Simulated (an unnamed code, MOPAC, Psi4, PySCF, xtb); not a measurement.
Lewis adduct: BGeH5 (SMILES [BH2][GeH3]) (first 7 atoms) with H2O (SMILES O); geometry from B3LYP-D3(BJ)/def2-TZVP, rigid monomers moved along the line of their centres of mass till B1···O8 is 1.58 Å.
(charge 0, multiplicity 1):
```xyz
10

B      1.223     0.288     0.802
Ge    -0.619    -0.018    -0.129
H      2.033    -0.566     0.588
H      1.627     1.413     0.764
H     -0.564     0.027    -1.670
H     -1.246    -1.397     0.237
H     -1.707     1.010     0.294
O      0.866     0.078     2.323
H      0.494    -0.798     2.499
H      0.230     0.733     2.644
```

```tsv
level	interaction energy (meV)	minus MP2/CBS(aug-cc-pVDZ, aug-cc-pVTZ) + ΔCCSD(T)/aug-cc-pVDZ	cost
AM1	-1207.4	-253.6	-
PM3	-2020.3	-1066.5	-
PM6	-1467.2	-513.4	-
PM7	-1247.2	-293.4	-
GFN1-xTB	-1088.6	-134.7	-
GFN2-xTB	-981.0	-27.2	-
HF/STO-3G (no counterpoise)	-2194.2	-1240.4	-
HF/3-21G (no counterpoise)	-1416.9	-463.1	-
HF/6-31G*	-578.3	375.5	-
HF/6-31G* (no counterpoise)	-728.8	225.0	-
HF/aug-cc-pVDZ	-476.6	477.2	-
HF/aug-cc-pVTZ	-581.3	372.5	-
PBE/def2-TZVPPD	-1051.0	-97.1	×1
PBE-D3(BJ)/def2-TZVPPD	-1113.1	-159.3	×1
PBE-D4/def2-TZVPPD	-1110.8	-157.0	×1
BP86/6-31G* (no counterpoise)	-1269.4	-315.5	-
r2SCAN/def2-TZVPPD	-1113.4	-159.5	×2
r2SCAN-D4/def2-TZVPPD	-1128.4	-174.6	×2
B3LYP/3-21G (no counterpoise)	-1957.7	-1003.9	-
B3LYP/6-31G*	-928.5	25.3	-
B3LYP/6-31G* (no counterpoise)	-1166.0	-212.2	-
B3LYP/def2-TZVPPD	-866.2	87.6	×1
B3LYP-D3(BJ)/def2-TZVPPD	-973.6	-19.8	×1
B3LYP-D4/def2-TZVPPD	-962.3	-8.5	×1
PBE0/def2-TZVPPD	-1094.4	-140.6	×2
PBE0-D3(BJ)/def2-TZVPPD	-1148.9	-195.0	×2
M06-2X/6-31G* (no counterpoise)	-1332.2	-378.4	-
wB97X-V/def2-TZVPPD	-1028.8	-74.9	×4
wB97M-V/def2-TZVPPD	-1070.1	-116.3	×4
MP2/6-31G*	-860.6	93.2	-
MP2/6-31G* (no counterpoise)	-1219.6	-265.8	-
MP2/aug-cc-pVDZ	-778.9	174.9	-
MP2/aug-cc-pVTZ	-984.7	-30.9	×1
MP2/CBS(aug-cc-pVDZ, aug-cc-pVTZ)	-1027.3	-73.5	-
SCS-MP2/aug-cc-pVDZ	-665.6	288.3	-
SCS-MP2/aug-cc-pVTZ	-856.8	97.0	-
CCSD/aug-cc-pVDZ	-670.5	283.3	-
CCSD(T)/aug-cc-pVDZ	-705.5	248.3	×5
MP2/CBS(aug-cc-pVDZ, aug-cc-pVTZ) + ΔCCSD(T)/aug-cc-pVDZ	-953.8	0.0	×7
SAPT0/aug-cc-pVDZ	-1174.4	-220.6	-
```

 The comparison column counts from a level with limits of its own.

The rows run from -2194.2 (HF/STO-3G (no counterpoise)) to -476.6 meV (HF/aug-cc-pVDZ). From aug-cc-pVDZ to aug-cc-pVTZ MP2 changes by -205.8. The dispersion term adds -62.2 in PBE-D3(BJ), -59.9 in PBE-D4, -15.1 in r2SCAN-D4. The 6 functionals in def2-TZVPPD without D3 or D4 span 247.1, from r2SCAN to B3LYP.

Monomers are frozen at their geometry in the pair; levels with a basis set take the counterpoise correction. Rows marked so take none.

Frozen-core correlation. Filled d and f shells under p-block atoms count as core. CBS(a, b) extrapolates the correlation energy as X⁻³ and adds the Hartree–Fock energy of set b. Rows in 3-21G, 6-31G*, STO-3G carry no dispersion term and start afresh at each structure (6-31G* with six Cartesian d functions); the Pople sets are all-electron and without relativity. MP2/6-31G* freezes PySCF's default core, which leaves 3d correlated. The state reached by AM1, PM3, PM6, PM7 isn't checked; PM7 holds dispersion and hydrogen-bond terms.

Codes used: unnamed code (Gaussian basis) for Hartree–Fock, density functionals and correlated methods; MOPAC for AM1, PM3, PM6, PM7 (differences of heats of formation); Psi4 for SAPT; PySCF for 3-21G rows, 6-31G* rows, STO-3G rows, the dispersion terms; xtb for the GFN methods. Values without a source in brackets are computed.

Costs are rough ratios of core time to PBE/def2-TZVPPD (about 15 s over the structures, on one shared machine); a dash marks a level with no comparable run of its own.

The unnamed code is an electronic-structure program.
